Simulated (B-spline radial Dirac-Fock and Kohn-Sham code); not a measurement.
Calculated with a radial finite-basis atomic code, using Dirac-Fock ΔSCF + Breit + QED. No correlation.

Q: Identify the element and charge state from the binding energies below (tabulated ground configuration; the least bound level is included).

```
level  binding energy (eV)
    K             110616.0
   L1              25626.0
   L3              21831.3
   M1              10272.2
 M2,3               9478.7
```

A: Ra⁷³⁺: Z = 88 with 15 electrons, [Ne] 3s2 3p3. The hydrogen-like estimate √(E/Ry) = 90.2 for the K level lies 2.2 above Z (screening lowers it, relativity raises it); the outermost level, at 9478.7 eV, points to the charge.

Q: An atom or ion in its tabulated ground configuration has these computed binding energies (the last is its least bound level). Which is it?

```csv
level,binding energy (eV)
1s,14388.8
2s,1992.1
3s,355.8
3p3/2,276.6
3d3/2,153.2
3d5/2,152.0
4p,62.48
```

A: Kr⁴⁺: Z = 36 with 32 electrons, [Ar] 3d10 4s2 4p2. The hydrogen-like estimate √(E/Ry) = 32.5 for the K level lies 3.5 below Z; the outermost level, at 62.48 eV, points to the charge.

Q: An atom or ion in its tabulated ground configuration has these computed binding energies (the last is its least bound level). Which is it?

```csv
level,binding energy (eV)
2p1/2,21615.7
2p3/2,17624.6
4s,1522.9
4p3/2,1106.5
4d5/2,789.7
6p3/2,36.75
5f,17.28
```

A: Np²⁺: Z = 93 with 91 electrons, [Rn] 5f5.

Q: Identify the element and charge state from the binding energies below (tabulated ground configuration; the least bound level is included).

```csv
level,binding energy (eV)
K,126253.2
L1,31100.5
"L2,3",27960.3
```

A: U⁸⁵⁺: Z = 92 with 7 electrons, [He] 2s2 2p3. The hydrogen-like estimate √(E/Ry) = 96.3 for the K level lies 4.3 above Z (screening lowers it, relativity raises it); the outermost level, at 27960.3 eV, points to the charge.
